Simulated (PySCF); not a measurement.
F3GeHSe, SMILES [F][Ge]([F])([F])[SeH]. Atoms are numbered in the order given.

```xyz
6

F      1.6191    -1.2672     0.0000
Ge     0.0038    -0.6722     0.0000
F     -0.7859    -1.3767    -1.3601
F     -0.7859    -1.3767     1.3601
Se     0.0266     1.6480     0.0000
H     -1.4514     1.6651     0.0000
```
Charge 0, spin multiplicity 1.

Geometry: B3LYP-D3(BJ)/def2-SVP. This is a generated structure with no PubChem entry under its InChIKey; it may be hypothetical. One conformer was computed; it need not be the lowest.

Computed with CAM-B3LYP/def2-TZVP (PySCF).

ESP charges are fitted to the potential on shells at 1.4 to 2.0 van der Waals radii. Atomic charges (e):

| atom | ESP fit | meta-Löwdin | IAO | Mulliken | Löwdin |
|---|---|---|---|---|---|
| F1 | -0.19 | -0.48 | ___ | -0.34 | -0.11 |
| Ge2 | 0.59 | 1.49 | ___ | 1.06 | 0.13 |
| F3 | -0.24 | -0.48 | ___ | -0.34 | -0.11 |
| F4 | -0.24 | -0.48 | ___ | -0.34 | -0.11 |
| Se5 | -0.08 | -0.13 | ___ | -0.19 | 0.13 |
| H6 | 0.16 | 0.09 | ___ | 0.15 | 0.07 |

Fill in the missing entries. (Estimate from the structure and the level; the computed values follow.)


- F1, IAO: -0.51
- Ge2, IAO: 1.56
- F3, IAO: -0.51
- F4, IAO: -0.51
- Se5, IAO: -0.12
- H6, IAO: 0.08
